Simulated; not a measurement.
The numbers below are computed, except where a source is named.
Bh13+, 94 electrons, occupied as [Rn] 5f8. Level of theory: scalar-relativistic Kohn-Sham, PBEsol, spin-unpolarised, spherical densities, finite nucleus; Fermi nuclear charge, rms radius 5.97 fm (estimated from 0.836 A^(1/3) + 0.57 fm) (a radial shooting solver on a logarithmic mesh with Libxc functionals).

Radial electron density D(r) = 4 pi r^2 rho(r):

r (bohr)   D(r) (e/bohr)
0.0008291          42.05
0.0009499          48.70
0.001097           56.62
0.001267           65.46
0.001452           74.64
0.001676           85.17
0.001936           96.41
0.002218           107.5
0.002562           119.4
0.002958           131.0
0.003389           141.3
0.003914           150.8
0.004521           158.2
0.005179           162.8
0.005981           164.6
0.006908           163.2
0.007914           159.0
0.00914            152.6
0.01056            145.9
0.01209            141.1
0.01397            140.2
0.01613            145.6
0.01848            157.3
0.02134            175.5
0.02465            196.0
0.02824            212.3
0.03261            220.8
0.03766            216.8
0.04315            203.2
0.04983            185.6
0.05755            175.2
0.06593            179.1
0.07614            196.1
0.08794            214.2
0.1007             217.5
0.1164             199.3
0.1344             168.6
0.154              147.4
0.1778             147.0
0.2053             161.3
0.2352             166.9
0.2717             148.8
0.3138             112.6
0.3595             81.54
0.4151             65.92
0.4794             63.74
0.5493             61.94
0.6344             53.61
0.7326             41.57
0.8394             31.41
0.9694             23.18
1.119              16.17
1.283              10.06
1.481              4.897
1.711              1.810
1.96              0.5292
2.263             0.1012
2.614            0.01272
2.995           0.001155

D(r) has 4 maxima, at r = 0.00603, 0.0334, 0.0968, 0.230 bohr, and minima at 0.0133, 0.0594, 0.165 bohr, inside which lie 1.79, 10.59, 30.18 electrons.

Time and hardware: the calculation behind this took 0.17 s (wall time) on one thread (processor not recorded).
